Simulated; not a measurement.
Species: H2BN, SMILES `B[N]` (charge 0, multiplicity 3).

Give a relaxed geometry from B3LYP-D3(BJ)/def2-TZVP.

This is not unique; one that fits is the end point of this relaxation (other conformers can exist; outside a Z-matrix the atoms follow the SMILES, hydrogens last).
Cartesian coordinates (Å) in one orientation:
```xyz
4

B     -0.066     0.004     0.247
N      1.360    -0.088     0.016
H     -0.723    -0.995     0.279
H     -0.570     1.078     0.403
```
